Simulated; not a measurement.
## Molecular dynamics of CH9N3SSi

input.yaml

```yaml
crystal:
  periodic: [false, false, false]
  atoms:
    - { symbol: "N", position_ang: [-1.232741, 1.903773, 1.512509] }
    - { symbol: C, position_ang: [-0.151995, 1.044965, 0.876449] }
    - { symbol: "N", position_ang: [-0.629668, -0.315123, 0.462242] }
    - { symbol: Si, position_ang: [0.220286, -1.114836, -0.861208] }
    - { symbol: "N", position_ang: [1.865624, -1.565248, -0.412676] }
    - { symbol: S, position_ang: [0.179072, 0.25043, -2.513244] }
    - { symbol: H, position_ang: [-2.053369, 1.808339, 0.843493] }
    - { symbol: H, position_ang: [-1.569582, 1.327321, 2.340489] }
    - { symbol: H, position_ang: [0.190632, 1.569549, -0.040309] }
    - { symbol: H, position_ang: [0.695085, 1.011593, 1.599202] }
    - { symbol: H, position_ang: [-0.701913, -0.921961, 1.31482] }
    - { symbol: H, position_ang: [-0.47276, -2.361749, -1.11808] }
    - { symbol: H, position_ang: [2.280497, -2.271101, -1.06622] }
    - { symbol: H, position_ang: [2.535938, -0.760246, -0.414669] }
    - { symbol: H, position_ang: [-1.176905, 0.343494, -2.493499] }
basis:
  gaussian: { orbitals: STO-3G }
hamiltonian:
  xc: b3lyp
  dispersion: d4
md:
  timestep: 1.0
  n_steps: 181
  ensemble: nvt_langevin
  temperature: 300.0
  initial_velocities: maxwell_boltzmann
  seed: 746711
  friction: 0.05
  masses: [{ species: H, mass: 10.0 }]
```

Command:

```bash
$ dft run input.yaml --threads 1 --pin off --max-ram 2048MiB --backend cpu --events-out ev --progress --plain --runs-dir out
```

It starts from a relaxed structure.

Output, in part (one step line in 7, the closing report, with atoms numbered from 0):

```
md step     0: t =     0.00 fs  T =   280.0 K  F+E_penalty+E_count = -24084.25733638 eV  E_kin = 0.542892 eV  (22 SCF iters)
md step     7: t =     7.00 fs  T =   192.6 K  F+E_penalty+E_count = -24084.05721959 eV  E_kin = 0.373508 eV  (26 SCF iters)
md step    14: t =    14.00 fs  T =   216.5 K  F+E_penalty+E_count = -24084.01246925 eV  E_kin = 0.419710 eV  (26 SCF iters)
md step    21: t =    21.00 fs  T =   301.6 K  F+E_penalty+E_count = -24084.04925211 eV  E_kin = 0.584718 eV  (26 SCF iters)
md step    28: t =    28.00 fs  T =   212.2 K  F+E_penalty+E_count = -24083.93915352 eV  E_kin = 0.411366 eV  (26 SCF iters)
md step    35: t =    35.00 fs  T =   218.1 K  F+E_penalty+E_count = -24083.93021142 eV  E_kin = 0.422946 eV  (23 SCF iters)
md step    42: t =    42.00 fs  T =   296.9 K  F+E_penalty+E_count = -24083.90213224 eV  E_kin = 0.575588 eV  (26 SCF iters)
md step    49: t =    49.00 fs  T =   262.4 K  F+E_penalty+E_count = -24083.95287261 eV  E_kin = 0.508759 eV  (26 SCF iters)
md step    56: t =    56.00 fs  T =   281.2 K  F+E_penalty+E_count = -24083.93765374 eV  E_kin = 0.545167 eV  (26 SCF iters)
md step    63: t =    63.00 fs  T =   260.7 K  F+E_penalty+E_count = -24083.95748560 eV  E_kin = 0.505528 eV  (26 SCF iters)
md step    70: t =    70.00 fs  T =   267.2 K  F+E_penalty+E_count = -24083.89520923 eV  E_kin = 0.518060 eV  (26 SCF iters)
md step    77: t =    77.00 fs  T =   260.9 K  F+E_penalty+E_count = -24083.74045648 eV  E_kin = 0.505762 eV  (26 SCF iters)
md step    84: t =    84.00 fs  T =   286.7 K  F+E_penalty+E_count = -24083.77872187 eV  E_kin = 0.555885 eV  (26 SCF iters)
md step    91: t =    91.00 fs  T =   290.5 K  F+E_penalty+E_count = -24083.89327725 eV  E_kin = 0.563244 eV  (26 SCF iters)
md step    98: t =    98.00 fs  T =   301.3 K  F+E_penalty+E_count = -24083.85009778 eV  E_kin = 0.584244 eV  (26 SCF iters)
md step   105: t =   105.00 fs  T =   284.4 K  F+E_penalty+E_count = -24083.82797370 eV  E_kin = 0.551336 eV  (26 SCF iters)
md step   112: t =   112.00 fs  T =   335.4 K  F+E_penalty+E_count = -24083.97417934 eV  E_kin = 0.650322 eV  (25 SCF iters)
md step   119: t =   119.00 fs  T =   325.4 K  F+E_penalty+E_count = -24083.93002373 eV  E_kin = 0.631012 eV  (26 SCF iters)
md step   126: t =   126.00 fs  T =   334.6 K  F+E_penalty+E_count = -24084.03500935 eV  E_kin = 0.648695 eV  (26 SCF iters)
md step   133: t =   133.00 fs  T =   273.9 K  F+E_penalty+E_count = -24083.89044368 eV  E_kin = 0.531127 eV  (26 SCF iters)
md step   140: t =   140.00 fs  T =   179.2 K  F+E_penalty+E_count = -24083.84857636 eV  E_kin = 0.347404 eV  (26 SCF iters)
md step   147: t =   147.00 fs  T =   335.2 K  F+E_penalty+E_count = -24084.01901498 eV  E_kin = 0.649931 eV  (26 SCF iters)
md step   154: t =   154.00 fs  T =   248.1 K  F+E_penalty+E_count = -24083.86690747 eV  E_kin = 0.481065 eV  (26 SCF iters)
md step   161: t =   161.00 fs  T =   394.9 K  F+E_penalty+E_count = -24083.88349058 eV  E_kin = 0.765619 eV  (26 SCF iters)
md step   168: t =   168.00 fs  T =   280.9 K  F+E_penalty+E_count = -24083.73613246 eV  E_kin = 0.544561 eV  (26 SCF iters)
md step   175: t =   175.00 fs  T =   257.4 K  F+E_penalty+E_count = -24083.49484905 eV  E_kin = 0.498988 eV  (26 SCF iters)
md step   181: t =   181.00 fs  T =   272.2 K  F+E_penalty+E_count = -24083.66365938 eV  E_kin = 0.527700 eV  (23 SCF iters)
Total energy: -24083.66388021 eV, -885.0583231039 hartree
Atom 0 at    -1.019538     1.828621     1.805931 Å, force    -0.981650    -0.656662    -0.446681 eV/Å
Atom 1 at    -0.165593     1.052751     0.817725 Å, force     0.186851     2.185234    -0.677266 eV/Å
Atom 2 at    -0.665929    -0.267982     0.447919 Å, force    -0.140842    -1.698978    -0.500349 eV/Å
Atom 3 at     0.239400    -0.972131    -0.899757 Å, force    -0.251403    -3.089593     0.636904 eV/Å
Atom 4 at     1.893978    -1.567784    -0.440680 Å, force    -0.764777     1.393414     0.479668 eV/Å
Atom 5 at     0.219713     0.345618    -2.490728 Å, force    -0.030120     1.161652    -1.298963 eV/Å
Atom 6 at    -1.919004     1.884803     1.201151 Å, force     0.363863     0.253926     0.768045 eV/Å
Atom 7 at    -1.316419     1.036265     2.448515 Å, force    -0.129705     0.108322     0.678581 eV/Å
Atom 8 at    -0.270098     1.672470    -0.090160 Å, force     0.273577    -0.082664    -0.490107 eV/Å
Atom 9 at     0.900814     1.163839     1.066358 Å, force     0.527826    -0.463679     0.828935 eV/Å
Atom 10 at    -0.636712    -0.980008     1.227458 Å, force     0.106666     0.614762     0.339923 eV/Å
Atom 11 at    -0.399135    -2.286446    -1.217756 Å, force     0.110982     1.021378     0.205490 eV/Å
Atom 12 at     2.214454    -2.112049    -1.253873 Å, force     0.192155    -1.232413    -1.028094 eV/Å
Atom 13 at     2.539331    -0.749426    -0.559454 Å, force     0.415660     0.543305     0.489805 eV/Å
Atom 14 at    -1.128134     0.540227    -2.432574 Å, force     0.120916    -0.058007     0.014109 eV/Å
Dipole moment:    -0.062540    -0.227284    -0.274014 e Å
```

All steps were run. A run of 0.18 ps of so small a system gives no equilibrium averages. Limits of this set-up: minimal basis.

The same pairs are bonded in the first frame and the last. Pairs count as bonded within 1.25 times the sum of covalent radii (0.12 Å more for H–H).

Last frame:

```xyz
15
Properties=species:S:1:pos:R:3
N -1.020 1.829 1.806
C -0.166 1.053 0.818
N -0.666 -0.268 0.448
Si 0.239 -0.972 -0.900
N 1.894 -1.568 -0.441
S 0.220 0.346 -2.491
H -1.919 1.885 1.201
H -1.316 1.036 2.449
H -0.270 1.673 -0.090
H 0.901 1.164 1.066
H -0.637 -0.980 1.228
H -0.399 -2.286 -1.218
H 2.215 -2.112 -1.254
H 2.539 -0.749 -0.559
H -1.128 0.540 -2.433
```

Time of the run: 10 min on 1 thread of Arm Neoverse V2, on a shared host, peak memory 0.13 GiB.
